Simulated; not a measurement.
```yaml
crystal:
  periodic: [false, false, false]
  atoms:
    - {symbol: Ga, position_ang: [0.872923, 1.226377, -0.586969]}
    - {symbol: C, position_ang: [2.200206, 0.641658, -1.650026]}
    - {symbol: C, position_ang: [0.290485, 2.832373, -0.025889]}
    - {symbol: Br, position_ang: [1.024342, -0.081555, 1.353215]}
    - {symbol: Ga, position_ang: [-0.878214, -1.220473, 0.591164]}
    - {symbol: C, position_ang: [-0.271714, -2.810897, 0.011192]}
    - {symbol: C, position_ang: [-2.214198, -0.668518, 1.660631]}
    - {symbol: Br, position_ang: [-1.047533, 0.107559, -1.333874]}
    - {symbol: H, position_ang: [2.103433, 1.025722, -2.582986]}
    - {symbol: H, position_ang: [3.100895, 0.922768, -1.279866]}
    - {symbol: H, position_ang: [2.179942, -0.367866, -1.714166]}
    - {symbol: H, position_ang: [0.014408, 3.405177, -0.815168]}
    - {symbol: H, position_ang: [1.021270, 3.317667, 0.481780]}
    - {symbol: H, position_ang: [-0.507565, 2.722025, 0.586142]}
    - {symbol: H, position_ang: [-0.993827, -3.298761, -0.506329]}
    - {symbol: H, position_ang: [0.008553, -3.390730, 0.793833]}
    - {symbol: H, position_ang: [0.527417, -2.681947, -0.595790]}
    - {symbol: H, position_ang: [-2.215650, 0.340996, 1.727874]}
    - {symbol: H, position_ang: [-3.110007, -0.968289, 1.293277]}
    - {symbol: H, position_ang: [-2.105157, -1.053288, 2.591944]}
basis:
  gaussian: {orbitals: def2-mTZVPP}
magnetization: {spin_polarized: true, initial_magnetization: 2}
hamiltonian: {xc: {name: r2SCAN0}}
scf: {omitted_lower_state_checks: [starts]}
```

```sh
$ dft run in.yaml --threads 4 --pin off --events-out ev --progress --plain --max-ram 6963MiB
```

It prints (some lines left out):

```
Functional definition: r2SCAN0
2560 factors; integrals over basis functions are off by at most 1.4e-3 eV
mean field evaluation 1: about -249157.1651 eV, gradient 7.4e1 eV
mean field evaluation 2: about -249145.2627 eV, gradient 8.6e1 eV
mean field evaluation 4: about -249182.5659 eV, gradient 6.0e0 eV
mean field evaluation 8: about -249182.9345 eV, gradient 7.7e-1 eV
mean field evaluation 16: about -249182.9388 eV, gradient 3.8e-3 eV
mean field evaluation 32: about -249182.9468 eV, gradient 2.6e-2 eV
mean field -249182.94676610 eV, -9157.3043913867 hartree, gradient 7.4e-6 eV, S^2 2.005500; 0 other end points of the search recorded, 0 dependent functions left out
reference -249182.94678208 eV, -9157.3043919737 hartree; 85, 83 occupied and 195, 197 virtual orbitals, 2560 factors
Total energy: -249182.94678208 eV, -9157.3043919737 hartree
Checks for a lower state left out: starts
```

It took 2.7 min on 4 threads of Arm Neoverse V2 on a shared host, peak host memory 2.6 GiB.
